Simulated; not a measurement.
Values are calculated unless marked as measured or tabulated.
All-electron atom: U2+ in [Hg] 5f3 6p(up 3, down 2) 7s2 (not the ground configuration). Code: a radial shooting solver on a logarithmic mesh with Libxc functionals. Model: scalar-relativistic Kohn-Sham, BLYP, spin-polarised, spherical densities, finite nucleus; open shells are filled with parallel spins first (spin-orbit coupling, left out, can overturn this in heavy ions); Fermi nuclear charge, rms radius 5.8571 fm.

Normalised radial functions P(r) = r R(r), r in bohr:

r,6s up,7s up
0.001923,0.0978,0.0412
0.002239,0.1053,0.0444
0.002627,0.1130,0.0476
0.003059,0.1196,0.0504
0.003589,0.1256,0.0530
0.004212,0.1300,0.0548
0.004904,0.1320,0.0556
0.005754,0.1309,0.0552
0.006699,0.1262,0.0532
0.007861,0.1161,0.0490
0.009226,0.1000,0.0421
0.01074,0.0782,0.0330
0.0126,0.0480,0.0202
0.01467,0.0125,0.0052
0.01722,-0.0311,-0.0131
0.02021,-0.0785,-0.0331
0.02352,-0.1233,-0.0520
0.0276,-0.1644,-0.0693
0.03214,-0.1908,-0.0804
0.03771,-0.1970,-0.0830
0.0439,-0.1753,-0.0738
0.05152,-0.1189,-0.0500
0.06046,-0.0300,-0.0125
0.07038,0.0743,0.0315
0.0826,0.1834,0.0775
0.09616,0.2584,0.1089
0.1128,0.2754,0.1158
0.1324,0.2066,0.0865
0.1542,0.0636,0.0258
0.1809,-0.1334,-0.0573
0.2106,-0.3034,-0.1285
0.2471,-0.3874,-0.1626
0.2877,-0.3252,-0.1343
0.3376,-0.1084,-0.0406
0.3962,0.1947,0.0880
0.4613,0.4512,0.1932
0.5413,0.5659,0.2328
0.6302,0.4603,0.1748
0.7395,0.1380,0.0243
0.8678,-0.2983,-0.1638
1.01,-0.6859,-0.3074
1.186,-0.9478,-0.3573
1.38,-1.0086,-0.2802
1.62,-0.8950,-0.0824
1.901,-0.6733,0.1799
2.213,-0.4434,0.4200
2.597,-0.2439,0.5982
3.023,-0.1178,0.6620
3.547,-0.0455,0.6168
4.13,-0.0151,0.4967
4.846,-0.0037,0.3383
5.687,-0.0007,0.1942
6.621,-0.0001,0.0960
7.77,0.0000,0.0371
9.045,0.0000,0.0121
10.61,0.0000,0.0028

6s up: eigenvalue -66.994 eV, 5 radial nodes at r = 0.0154, 0.0633, 0.163, 0.358, 0.780 bohr, <r> = 1.46 bohr, 90 % of the charge inside 2.06 bohr. 7s up: eigenvalue -17.226 eV, 6 radial nodes at r = 0.0154, 0.0632, 0.162, 0.356, 0.755, 1.71 bohr, <r> = 3.33 bohr, 90 % of the charge inside 4.71 bohr.

The calculation behind this took 0.31 s of wall time on one thread (processor not recorded).
